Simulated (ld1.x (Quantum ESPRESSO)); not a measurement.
**Pseudopotential generation for berkelium: TM, PBE, non-relativistic.**

The input file (ld1.x (Quantum ESPRESSO) 7.5):

```
&input
   title='Bk', zed=97., rel=0, dft='PBE', iswitch=3,
   config='[Rn] 5f8 6d1 7s1.75 7p0.25',
   nld=3, rlderiv=3.55, eminld=-5.0, emaxld=5.0, deld=0.02
 /
 &inputp
   pseudotype=2, tm=.true., lloc=0,
   nlcc=.false.,
   file_pseudopw='Bk.UPF', file_wfcaegen='ae.wfc', file_wfcncgen='nc.wfc', file_beta='beta', file_chi='chi'
 /
3
6P  2  1   6.00   0.00  2.25  2.25  0.0
6D  3  2   1.00   0.00  3.25  3.25  0.0
6S  1  0   2.00   0.00  1.60  1.60  0.0
 &test
   configts(1)='6s2 6p6 6d1 7s1.75 7p0.25'
 /
```

Command:

```bash
ld1.x < Bk.in > Bk.out
```

Resulting log (shortened: banner, matrices, multipoles, cross overlaps and the repeated all-electron block are left out):

```
[... start of the log left out ...]
       (This warning will only be printed once per wavefunction)

     Message from routine run_pseudo:
     Warning: convergence not achieved
     Computing logarithmic derivative in   3.55750
     Computing the partial wave expansion
       no projector for channel:   0
     R is outside the sphere for l=    1 j= 0.00
     R is outside the sphere for l=    2 j= 0.00

     ---------------------- Testing the pseudopotential ----------------------

     Bk

     atomic number is 97.00   valence charge is 11.00
     dft =PBE   lsd =0 sic =0 latt =0  beta=0.20 tr2=1.0E-14
     mesh =1295 r(mesh) =  99.51307 xmin = -7.00 dx = 0.01250

     n l     nl             e AE (Ry)        e PS (Ry)    De AE-PS (Ry)
     1 0     6S   1( 2.00)       -2.98508       -0.00000       -2.98508  !
     2 1     6P   1( 6.00)       -1.83473       -0.00000       -1.83473  !
     3 2     6D   1( 1.00)       -0.28133       -0.00000       -0.28133  !
     2 0     7S   1( 1.75)       -0.27447       -0.00000       -0.27447  !
     3 1     7P   1( 0.25)       -0.11450       -0.00000       -0.11450  !

     eps = 1.4E-02  iter =201

     Etot =  -58208.342324 Ry,  -29104.171162 Ha, -791964.842856 eV
     Etotps =    -0.846389 Ry,      -0.423195 Ha,     -11.515716 eV

     Ekin =      12.556873 Ry,       6.278437 Ha,     170.844963 eV
     Encl =     -13.713127 Ry,      -6.856563 Ha,    -186.576597 eV
     Ehrt =       1.059050 Ry,       0.529525 Ha,      14.409104 eV
     Ecxc =      -0.749185 Ry,      -0.374593 Ha,     -10.193186 eV

     ---------------------- End of pseudopotential test ----------------------
```

The run took about 3.9 s on one core of a shared server CPU.
